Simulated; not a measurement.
Exchange energies: the exact (Fock) value of the Kohn-Sham orbitals and density-functional approximations, as 100 (|E| - |E exact|)/|E exact|, negative where the magnitude is too small. Species: Mt4+ [Rn] 5f14 6d5; Ba+ [Xe] 6s1; N [He] 2s2 2p3; Ba2+ [Xe]; Cl2+ [Ne] 3s2 3p3. Calculated with a radial shooting solver on a logarithmic mesh with Libxc functionals: non-relativistic Kohn-Sham, exchange-only B88, spin-polarised, spherical densities, point nucleus. Every spin shell is full or empty, so the densities are truly spherical. Functionals are evaluated on that one density, not self-consistently.

functional           Mt4+       Ba+         N      Ba2+      Cl2+
exact (hartree)  -568.684  -188.939  -6.56478  -188.823  -26.8861
LDA                 -3.33     -4.65    -10.51     -4.66     -7.87
PBE                 -0.35     -0.42     -0.60     -0.43     -0.55
revPBE              -0.29     -0.30     +0.24     -0.31     -0.14
PW91                +0.01     -0.01     -0.22     -0.02     -0.13
WC                  -0.57     -0.82     -2.22     -0.83     -1.58
B86b                -0.05     -0.02     +0.16     -0.03     +0.07
G96                 +0.45     +0.36     +0.07     +0.35     +0.08
revTPSS             -0.90     -0.94     +0.12     -0.94     -0.49
SCAN                -0.05     +0.13     +0.17     +0.13     +0.27
r2SCAN              -0.26     -0.14     +0.06     -0.14     0.00
MS2                 -0.71     -0.62     +0.52     -0.62     +0.08
Tao-Mo              -0.84     -0.83     +0.46     -0.83     -0.17

Cost: 5 timed runs behind this needed 0.15 to 0.5 s of wall time each (median 0.31 s), on one thread (processor not recorded).
